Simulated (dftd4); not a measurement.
C₂H₄N, charge -1, singlet, at a GFN2-xTB geometry; D4 for r2scan run with dftd4.

Input for dftd4:
```
$ dftd4 mol.xyz --func r2scan --charge -1 --json dftd4.json --noedisp --grad

# file mol.xyz
7

C     -0.16079522    -0.43123962     0.82496890
N     -0.04690199     0.84606507     0.03823031
C     -0.06119334    -0.43157791    -0.65959021
H      0.89857707     1.26186457     0.00389369
H     -0.96343833    -0.59326471    -1.26661453
H      0.87775281    -0.71036885     1.24431280
H      0.84735364    -0.70378134    -1.24147629
```

**Question.** Write the output that dftd4 gives for this input, abridged.

**Answer.** 
```
                    ____  _____ _____     ____  _  _
      -------------|  _ \|  ___|_   _|---|  _ \| || |------------
     |             | | | | |_    | | ___ | | | | || |_           |
     |             | |_| |  _|   | ||___|| |_| |__   _|          |
     |             |____/|_|     |_|     |____/   |_|            |
     |             ===================================           |
     |            E. Caldeweyher, S. Ehlert & S. Grimme          |
     |          Mulliken Center for Theoretical Chemistry        |
     |                    University of Bonn                     |
      -----------------------------------------------------------

Rational (Becke-Johnson) damping: r2scan-D4-ATM
---------------------
  s6         1.0000
  s8         0.6019
  s9         1.0000
  a1         0.5156
  a2         5.7734
 alp        16.0000
--------------------

Dispersion energy:      -9.6606963842914E-04 Eh

Gradient norm:           8.5520925699061E-05 Eh/a0
--------------------------------------------------
     #    Z           dE/dx      dE/dy      dE/dz
--------------------------------------------------
     1    6 C     1.015E-05 -1.996E-05  2.457E-05
     2    7 N     2.311E-05  3.367E-05 -3.198E-06
     3    6 C     4.542E-06 -3.297E-05 -4.060E-05
     4    1 H    -1.918E-05 -8.559E-06  1.475E-06
     5    1 H     1.224E-05  8.972E-06  1.379E-05
     6    1 H    -1.577E-05  9.411E-06 -9.192E-06
     7    1 H    -1.509E-05  9.433E-06  1.315E-05
--------------------------------------------------

Virial:
--------------------------------------------------
      component           x          y          z
--------------------------------------------------
          x      -1.108E-04  6.740E-06 -1.929E-05
          y       6.740E-06  4.134E-05 -9.121E-06
          z      -1.929E-05 -9.121E-06  3.199E-06
--------------------------------------------------

[Info] Dispersion results written to 'dftd4.txt'
[Info] JSON dump of results written to 'dftd4.json'
```
